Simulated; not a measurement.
The same redistribution along the group Mg, Zn, Cd.

Calculated with an electronic-structure code (gas phase, PBE0-D4/def2-TZVP geometries, no zero-point term in ΔE). CCSD(T)/CBS adds triple-zeta CCSD(T) − MP2 to the extrapolated MP2 energy (def2 sets, frozen cores). DFT in def2-TZVPP. Elements past krypton have def2 core potentials. For Cd, Mg outer-core shells are correlated without core-valence functions, which leaves a few kJ/mol of doubt a bond. Scalar relativity is left out up to krypton. One conformer a species, not always the lowest.

| reaction | r2SCAN-D4 (kJ/mol) | ωB97X-V (kJ/mol) | CCSD/CBS(def2) (kJ/mol) | B2PLYP (kJ/mol) | CCSD(T)/CBS(def2) (kJ/mol) |
| --- | --- | --- | --- | --- | --- |
| `C[O][Mg][Cl]` + `[OH][AlH][CH2]O[SiH3]` → `C[O][Mg][OH]` + `[SiH3]O[CH2][AlH][Cl]` | 52 | 53 | 50 | 53 | 49 |
| `C[O][Zn][Cl]` + `[OH][AlH][CH2]O[SiH3]` → `C[O][Zn][OH]` + `[SiH3]O[CH2][AlH][Cl]` | 60 | 62 | 66 | 63 | 63 |
| `C[O][Cd][Cl]` + `[OH][AlH][CH2]O[SiH3]` → `C[O][Cd][OH]` + `[SiH3]O[CH2][AlH][Cl]` | 79 | 84 | 87 | 84 | 83 |

Largest T1 diagnostic: 0.017, for `C[O][Zn][OH]`.

Wall-clock times of runs on species here: CCSD(T)/def2-TZVPP single point (6 runs), 2.1 s to 3.6 min each. They ran on 2 to 4 threads of various AMD EPYC, Arm Neoverse and Intel Xeon processors (where recorded), plus one NVIDIA H100 GPU for one of the runs. Some shared hosts and GPUs; development build.
